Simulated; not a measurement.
Reactions of CH3ClFISi, SMILES `FC(I)[SiH2]Cl`.

Calculated with an electronic-structure code (gas phase, PBE0-D4/def2-TZVP geometries, no zero-point term in ΔE). CCSD(T)/CBS is the MP2 limit (def2-TZVPP, def2-QZVPP) plus CCSD(T) − MP2 in def2-TZVPP, frozen cores. This one scheme is used for every species, atoms too. DFT in def2-TZVPP. B3LYP here is the variant with VWN-RPA as its local correlation; programs differ in this. Open shells (•) are unrestricted, without spin–orbit coupling. Spin–orbit coupling would lower the free atoms: a little for C, Cl, F, Si; strongly for I. def2 core potentials past Kr. For I outer-core shells are correlated without core-valence functions, so the limit isn't a true one: a few kJ/mol of doubt a bond, and 10 to 20 or more in all where bonds break to atoms. One conformer a species, not always the lowest.

| reaction | B3LYP-D4 (eV) | CCSD/CBS(def2) (eV) | HF/CBS(def2) (eV) | CCSD(T)/CBS(def2) (eV) |
| --- | --- | --- | --- | --- |
| `FC(I)[SiH2]Cl` → C• + Cl• + F• + 3 H• + I• + Si• | 25.78 | 25.59 | 18.39 | 26.12 |
| `FC(I)[SiH2]Cl` + `[SiH3]N[SiH2]Cl` → `[SiH3]N([SiH2]Cl)[SiH2]Cl` + `FCI` | -0.76 | -0.77 | -0.80 | -0.77 |
| `FC(I)[SiH2]Cl` + H₂ → `Cl[SiH2]CI` + H–F | -1.24 | -1.47 | -1.48 | -1.42 |
| `FC(I)[SiH2]Cl` + `C=CN[SiH3]` → `C=CN([SiH3])[SiH2]Cl` + `FCI` | -0.68 | -0.70 | -0.72 | -0.70 |
| `FC(I)[SiH2]Cl` + `N[SiH3]` → `[SiH3]N[SiH2]Cl` + `FCI` | -0.90 | -0.91 | -1.10 | -0.88 |
| `FC(I)[SiH2]Cl` → `[CH]F` + `Cl[SiH2]I` | 2.68 | 2.58 | 1.95 | 2.65 |

Largest T1 diagnostic: 0.018, for `[CH]F`.

Wall-clock times of runs on species here (2 to 14 atoms): PBE0-D4/def2-TZVPP single point (12 runs), 0.05 to 4.2 s each on 2 to 4 threads, plus one NVIDIA H100 GPU for 2 of the runs; PBE0-D4/def2-TZVP vibrational analysis (9 runs), 0.15 s to 2.5 min each on 2 to 4 threads, plus one NVIDIA H100 GPU for one of the runs. They ran on various AMD EPYC, Arm Neoverse and Intel Xeon processors (where recorded). Some hosts and some GPUs were shared, and the program was a development build.
